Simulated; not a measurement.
Values are calculated unless marked as measured or tabulated.
I+, configuration [Kr] 4d10 5s2 5p4.

Level of theory: Dirac Kohn-Sham, exchange-only B88, spin-unpolarised, spherical densities, point nucleus; open shells fill j = l - 1/2 first (a radial shooting solver on a logarithmic mesh with Libxc functionals).

Energy parts (hartree):
part                    energy
total              -7116.65335
kinetic             7546.45041
electron-nucleus  -17283.40401
Hartree             2799.59464
exchange            -179.29439

Orbitals (lengths in bohr, moments of r in powers of bohr; r(max) is where P^2 peaks; r(90%) holds 90 % of the orbital's charge):
orbital	occ.	eigenvalue (hartree)	r(90%)	<1/r>	r(max)
1s1/2	2	-1211.769	0.0490	56.85	0.01753
2s1/2	2	-187.4106	0.181	13.27	0.09925
2p1/2	2	-175.8659	0.162	13.25	0.07612
2p3/2	4	-164.8823	0.169	12.22	0.08091
3s1/2	2	-38.05431	0.462	4.729	0.2858
3p1/2	2	-33.28124	0.457	4.640	0.2722
3p3/2	4	-31.21479	0.474	4.386	0.2829
3d3/2	4	-22.80211	0.450	4.241	0.2299
3d5/2	6	-22.36751	0.455	4.176	0.2329
4s1/2	2	-6.92309	1.07	1.902	0.6807
4p1/2	2	-5.25775	1.13	1.791	0.6985
4p3/2	4	-4.85448	1.17	1.708	0.7228
4d3/2	4	-2.17896	1.40	1.455	0.7732
4d5/2	6	-2.11587	1.41	1.434	0.7818
5s1/2	2	-0.92170	2.81	0.6786	1.691
5p1/2	2	-0.55313	3.39	0.5681	1.931
5p3/2	2	-0.51174	3.54	0.5412	2.013

The highest occupied level is 5p3/2 at -13.925 eV. Summed over all electrons, <r^2> = 50.72 bohr^2, which gives a Langevin (diamagnetic) susceptibility term of -40.2 x 10^-6 cm^3/mol. The density falls to 0.001 e/bohr^3 at r = 4.22 bohr.

Cost: the run behind this took 0.13 s (wall time) on one thread of Intel Xeon Platinum 8375C. The host was shared with other jobs, which can slow a run.
